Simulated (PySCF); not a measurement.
B(F)(Cl)2(NH3) (BCl₂FH₃N), SMILES FB(Cl)Cl.N (of its parts, which are bonded in the computed structure), neutral, multiplicity 1.

Geometry optimised at TPSSh-D3(BJ)/def2-SVP.

Level of theory: TDA-PBE/def2-SVPD (PySCF 2.14.0).

Vertical excitations. Isolated molecule, no solvent. State labels are in the subgroup Cs.

```csv
state,symmetry,energy (eV),λ (nm),f,main pairs
S1,A",5.50,226,0.004,HOMO→LUMO 100 %
S2,A",5.90,210,0.000,HOMO−1→LUMO 100 %
S3,A',6.19,200,0.057,HOMO−2→LUMO 94 %
S4,A',6.33,196,0.047,HOMO−3→LUMO 94 %
S5,A',7.17,173,0.010,HOMO→LUMO+1 99 %
S6,A",7.23,171,0.016,"HOMO−4→LUMO 64 %, HOMO→LUMO+2 36 %"
S7,A",7.25,171,0.001,"HOMO→LUMO+2 64 %, HOMO−4→LUMO 36 %"
S8,A',7.53,165,0.001,HOMO−1→LUMO+1 99 %
S9,A",7.60,163,0.046,HOMO→LUMO+3 93 %
S10,A",7.63,163,0.002,HOMO−1→LUMO+2 97 %
T1,A",5.46,227,0,HOMO→LUMO 100 %
T2,A",5.83,213,0,HOMO−1→LUMO 100 %
T3,A',6.05,205,0,HOMO−2→LUMO 99 %
T4,A',6.26,198,0,HOMO−3→LUMO 99 %
```
Triplets are in the Tamm–Dancoff approximation.
